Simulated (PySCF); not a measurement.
[PySCF 2.14: structure optimised with GFN2-xTB; GIAO PBE0/pcSseg-1 shieldings; equivalent nuclei averaged; single conformer; no solvent; non-relativistic]

Referencing at the same level of theory: 1H, 13C against TMS. Shifts are as computed. Against solution values, carbons near 30 ppm lie about +3 ppm off and those near 130 ppm about +5 ppm. Of 1309 compounds with measured shifts, 239 miss one by over three times the rms of a fit or turn the order of signals round; such compounds aren't used in these exercises. OH and NH positions are gas-phase values without hydrogen bonding to other molecules.

**Question.** Order these molecules by the shift of their most shielded carbon-bound hydrogen, lowest δ first.
A. CN[SiH2]c1ccccn1
B. CC1=N[Si@@H](O[SiH3])C1=O
C. C[Si@]([SiH3])(C#N)OC=O
D. C=C(C)[SiH2]C#CC#CC=O

**Answer.** C (0.76 ppm, hydrogen on a methyl carbon bonded to Si), D (2.07 ppm, hydrogen on an allylic methyl carbon), B (2.56 ppm, hydrogen on a methyl carbon), A (3.00 ppm, hydrogen on a methyl carbon bonded to N).

**Question.** Order these molecules by the shift of their most deshielded carbon-bound hydrogen, lowest δ first.
A. C=CC[SiH2]C#CC#CC=O
B. CC1=N[Si@@H](O[SiH3])C1=O
C. C[Si@]([SiH3])(C#N)OC=O
D. CN[SiH2]c1ccccn1

**Answer.** B (2.56 ppm, hydrogen on a methyl carbon), C (8.14 ppm, hydrogen on a carbonyl carbon), D (9.06 ppm, hydrogen on an aromatic CH next to a ring nitrogen), A (9.59 ppm, hydrogen on an aldehyde carbonyl carbon).

**Question.** How many 13C and 1H signals does each give (equivalence by symmetry and fast rotation, but not about amide C–N or C=N bonds)? `CN[SiH2]c1ccccn1`, `C=C(C)[SiH2]C#CC#CC=O`, `C[Si@]([SiH3])(C#N)OC=O`, `CC1=N[Si@@H](O[SiH3])C1=O`, `N#C[SiH2]C#C[SiH3]`, `C=CC[SiH2]C#CC#CC=O`

**Answer.** CN[SiH2]c1ccccn1: 6 C, 7 H; C=C(C)[SiH2]C#CC#CC=O: 8 C, 5 H; C[Si@]([SiH3])(C#N)OC=O: 3 C, 3 H; CC1=N[Si@@H](O[SiH3])C1=O: 3 C, 3 H; N#C[SiH2]C#C[SiH3]: 3 C, 2 H; C=CC[SiH2]C#CC#CC=O: 8 C, 6 H.

Run times: 6 timed runs behind this (PBE0/pcSseg-1 NMR shielding; inputs of 11 to 19 atoms) needed 25 to 76 s of wall time each (median 50 s), on one thread of Arm Neoverse N1 or Arm Neoverse V1. The hosts were shared, so the times are rough.
